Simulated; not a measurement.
Reactions of `[CH3][GeH]([F])[GeH3]`.

Program: an electronic-structure code. Geometries: PBE0-D4/def2-TZVP. ΔE: electronic, gas phase. CCSD(T)/CBS adds triple-zeta CCSD(T) − MP2 to the extrapolated MP2 energy (def2 sets, frozen cores). This one scheme is used for every species. DFT in def2-TZVPP. Triplets are unrestricted, without spin–orbit coupling. For Ge outer-core shells are correlated without core-valence functions, which leaves a few kJ/mol of doubt a bond. Scalar relativity is left out up to krypton. One conformer a species, not always the lowest.

| reaction | CCSD(T)/CBS(def2) (kJ/mol) |
| --- | --- |
| `[CH3][GeH]([F])[GeH3]` → `[CH2]` (triplet) + `[F][GeH2][GeH3]` | 478 |
| `[CH3][GeH]([F])[GeH3]` + `C[SiH2]F` → `[CH3][GeH2][F]` + `C[SiH](F)[GeH3]` | ? |
| `[CH3][GeH]([F])[GeH3]` + `CC(C)(C)N` → `[CH3][GeH]([F])[NH]C(C)(C)C` + GeH₄ | ? |
| `[CH3][GeH]([F])[GeH3]` + `OB(Cl)CCl` → `O[B]([GeH3])CCl` + `[CH3][GeH]([F])[Cl]` | ? |
| `[CH3][GeH]([F])[GeH3]` + `C=[C]([AlH2])S` → `C=[C]([AlH2])SC` + `[F][GeH2][GeH3]` | 50 |
| `[CH3][GeH]([F])[GeH3]` + `O=CC([SiH3])=S` → `[SiH3][C](=S)[GeH3]` + `[CH3][GeH]([F])[CH]=O` | 67 |
| `[CH3][GeH]([F])[GeH3]` + `FC=C(F)F` → `[CH3][GeH2][GeH3]` + `FC(F)=C(F)F` | 155 |
| `[CH3][GeH]([F])[GeH3]` + `CCO` → `CC[O][GeH]([CH3])[F]` + GeH₄ | -27 |
| `[CH3][GeH]([F])[GeH3]` + `NC(=O)S` → `O=C(S)[NH][GeH3]` + `[CH3][GeH2][F]` | 1 |
| `[CH3][GeH]([F])[GeH3]` + `CNBF` → `C[N]([GeH3])BF` + `[CH3][GeH2][F]` | 26 |

(1) Fill in the missing values. (Estimate.)

Largest T1 diagnostic: 0.016, for `O=CC([SiH3])=S`.

## Answers

(1) Computed: `[CH3][GeH]([F])[GeH3]` + `C[SiH2]F` → `[CH3][GeH2][F]` + `C[SiH](F)[GeH3]`: +19.2 kJ/mol; `[CH3][GeH]([F])[GeH3]` + `CC(C)(C)N` → `[CH3][GeH]([F])[NH]C(C)(C)C` + GeH₄: -3.3 kJ/mol; `[CH3][GeH]([F])[GeH3]` + `OB(Cl)CCl` → `O[B]([GeH3])CCl` + `[CH3][GeH]([F])[Cl]`: +52.3 kJ/mol.

Wall times of runs on species here (3 to 22 atoms): PBE0-D4/def2-TZVPP single point (26 runs), 0.5 to 6.5 s each on 2 to 6 threads, plus one NVIDIA H100 GPU for 2 of the runs; PBE0-D4/def2-TZVP vibrational analysis (19 runs), 1.9 s to 5.1 min each on 2 to 4 threads. They ran on various AMD EPYC, Arm Neoverse and Intel Xeon processors (where recorded). Some hosts and some GPUs were shared, so the times are rough. The program was a development build.
